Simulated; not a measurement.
```yaml
crystal:
  periodic: [false, false, false]
  atoms:
    - {symbol: F, position_ang: [-2.493137, -2.191334, 3.489794]}
    - {symbol: Si, position_ang: [0.278338, -2.886384, 1.444882]}
    - {symbol: C, position_ang: [0.650444, 0.334765, -1.141457]}
    - {symbol: F, position_ang: [3.227778, 0.244108, -2.695200]}
    - {symbol: C, position_ang: [-0.684798, 3.229522, -0.747523]}
    - {symbol: O, position_ang: [-1.773127, 1.127210, -2.820275]}
    - {symbol: H, position_ang: [2.931967, -3.124258, 3.314363]}
    - {symbol: H, position_ang: [-0.287552, -5.618310, -0.228920]}
    - {symbol: H, position_ang: [0.448652, 5.093759, -1.721532]}
    - {symbol: H, position_ang: [-2.115969, 3.678284, 1.112472]}
basis:
  gaussian: {orbitals: x2c-TZVPPall}
hamiltonian: {xc: {name: HSE06}}
scf: {lower_state_search: full}
output: {forces: true}
```

```sh
$ dft run in.yaml --threads 4 --pin off --events-out ev --progress --plain --max-ram 10444MiB
```

It prints (some lines left out):

```
Functional definition: HSE06
1361 factors; their error is unknown
119 factors; integrals over basis functions are off by at most 3.7e-6 eV
mean field evaluation 1: about -17412.7529 eV, gradient 1.2e2 eV
mean field evaluation 2: about -16139.5828 eV, gradient 3.5e2 eV
mean field evaluation 4: about -16837.5148 eV, gradient 3.0e2 eV
mean field evaluation 8: about -17447.3993 eV, gradient 8.5e1 eV
mean field evaluation 16: about -17465.4329 eV, gradient 1.3e0 eV
mean field evaluation 32: about -17465.5327 eV, gradient 3.8e-4 eV
mean field evaluation 160: about -17465.4423 eV, gradient 2.7e-3 eV
mean field -17465.53267271 eV, -641.8464871588 hartree, gradient 5.2e-6 eV, S^2 0.000000; 10 other end points of the search recorded, 0 dependent functions left out
reference -17465.53273492 eV, -641.8464894449 hartree; 28, 28 occupied and 225, 225 virtual orbitals, 1361 factors
Total energy: -17465.53273492 eV, -641.8464894449 hartree
Relativity: scalar
Atom 0 at    -2.493137    -2.191334     3.489794 Å, force     0.961618    -0.213224    -0.714548 eV/Å
Atom 1 at     0.278338    -2.886384     1.444882 Å, force    -0.086805    -0.632859     0.572685 eV/Å
Atom 2 at     0.650444     0.334765    -1.141457 Å, force     0.277594     0.299420    -1.136064 eV/Å
Atom 3 at     3.227778     0.244108    -2.695200 Å, force    -1.338876     0.037688     0.864191 eV/Å
Atom 4 at    -0.684798     3.229522    -0.747523 Å, force    -0.030890     1.372184     0.532993 eV/Å
Atom 5 at    -1.773127     1.127210    -2.820275 Å, force     0.882602     0.076397     0.787683 eV/Å
Atom 6 at     2.931967    -3.124258     3.314363 Å, force    -0.973498     0.092229    -0.674660 eV/Å
Atom 7 at    -0.287552    -5.618310    -0.228920 Å, force     0.194784     1.000207     0.604599 eV/Å
Atom 8 at     0.448652     5.093759    -1.721532 Å, force    -1.218908    -1.729525     0.981417 eV/Å
Atom 9 at    -2.115969     3.678284     1.112472 Å, force     1.332379    -0.302519    -1.818296 eV/Å
Dipole moment:     0.235630     0.078539     0.492129 e Å
```

Task: What is wrong with this run?

Result: The geometry is stretched to more than twice its size. Self-consistency was reached. The result belongs to that input, not to the molecule as meant.

HSE06 is defined as in plane-wave codes.
